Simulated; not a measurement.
`CC[SiH2][SnH3]` → `CC[SiH]` + `[SnH4]`  (silylene formation by 1,1-elimination)

Calculated with an electronic-structure code (gas phase, PBE0-D4/def2-TZVP geometries, no zero-point term in ΔE). CCSD(T)/CBS is the MP2 limit (def2-TZVPP, def2-QZVPP) plus CCSD(T) − MP2 in def2-TZVPP, frozen cores. DFT in def2-TZVPP. B3LYP here is the variant with VWN-RPA as its local correlation; programs differ in this. def2 core potentials past Kr. For Sn outer-core shells are correlated without core-valence functions, which leaves a few kJ/mol of doubt a bond. Each species was taken in one conformer, which may not be the lowest.

```tsv
level	ΔE (kJ/mol)	difference from CCSD(T)/CBS
PBE-D4	268.2	0.2
r2SCAN-D4	279.6	11.6
PBE0-D4	276.9	8.9
B3LYP-D4	257.7	-10.3
ωB97X-V	270.1	2.1
ωB97M-V	254.8	-13.2
B2PLYP	254.4	-13.6
PBE	258.4	-9.6
r2SCAN	276.7	8.7
PBE0	267.9	-0.1
B3LYP	242.1	-25.9
HF/def2-TZVPP	237.6	-30.4
MP2/def2-TZVPP	275.5	7.5
SCS-MP2/def2-TZVPP	261.5	-6.5
CCSD/def2-TZVPP	252.1	-15.9
CCSD(T)/def2-TZVPP	256.1	-11.9
HF/def2-QZVPP	237.7	-30.3
MP2/def2-QZVPP	282.4	14.4
SCS-MP2/def2-QZVPP	268.3	0.3
HF/CBS(def2)	237.7	-30.3
MP2/CBS(def2)	287.5	19.5
CCSD/CBS(def2)	264.1	-3.9
CCSD(T)/CBS	268.0	0
```

Largest T1 diagnostic among the species: 0.013.

From PBE to PBE0 (25 % exact exchange), in def2-TZVPP and without D4, ΔE moves by +9.5 kJ/mol. The D4 term adds +15.6 kJ/mol with B3LYP and +9.0 kJ/mol with PBE0; it sums over pairs of atoms, weighted by their polarisabilities, and B3LYP, whose exchange is more repulsive, gets the larger term.

CCSD(T)/CBS has its own doubt, a few kJ/mol and more with outer-core shells, so smaller differences from it don't rank the levels.

Wall-clock times of runs on species here (5 to 14 atoms): PBE-D4/def2-TZVPP single point (3 runs), 0.71 to 2.1 s each on 2 threads, plus one NVIDIA H100 GPU for one of the runs; PBE0-D4/def2-TZVP vibrational analysis (2 runs), 22 to 47 s each on 2 threads. The processor was AMD EPYC 7R13 (where recorded). Some hosts and some GPUs were shared, and the program was a development build.
